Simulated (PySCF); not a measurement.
Isomers of C8H11BO, from PySCF, PBE0-D3(BJ)/def2-SVP geometry optimisation, gas phase. One conformer each, no zero-point energy, no frequencies.

Task: Which isomer lies lower at this level?
A. `[CH3:1][O:2][C:3]1=[CH:4][CH:5]=[CH:6][CH:7]=[CH:8][B:9]1[CH3:10]` with C1–O2–C3–C4 0°: A = 1915, B = 1141, C = 721.7 MHz, dipole 2.47 D
B. `[CH3:1][B:2]([CH3:3])[c:4]1[cH:5][cH:6][c:7]([OH:8])[cH:9][cH:10]1` with C6–C7–O8–H 0°: A = 3292, B = 738.6, C = 607.8 MHz, dipole 1.70 D

Result: B. That is `CB(C)c1ccc(O)cc1`, 31.7 kcal/mol below the other.

```csv
SMILES,mapped SMILES,E (Eh),relative (kcal/mol),relative (kJ/mol),dipole (D)
CB(C)c1ccc(O)cc1,[CH3:1][B:2]([CH3:3])[c:4]1[cH:5][cH:6][c:7]([OH:8])[cH:9][cH:10]1,-410.80321,0.0,0.0,1.70
COC1=CC=CC=CB1C,[CH3:1][O:2][C:3]1=[CH:4][CH:5]=[CH:6][CH:7]=[CH:8][B:9]1[CH3:10],-410.75267,31.7,132.7,2.47
```

As drawn, the lower has an O–H bond, which the higher lacks.

Of two timed runs behind this (PBE0-D3(BJ)/def2-SVP geometry optimisation; inputs of 21 atoms), the shorter took 3.4 min of wall time and the longer 11 min, on one thread of Arm Neoverse V2 (where recorded). Some hosts were shared, so the times are rough.
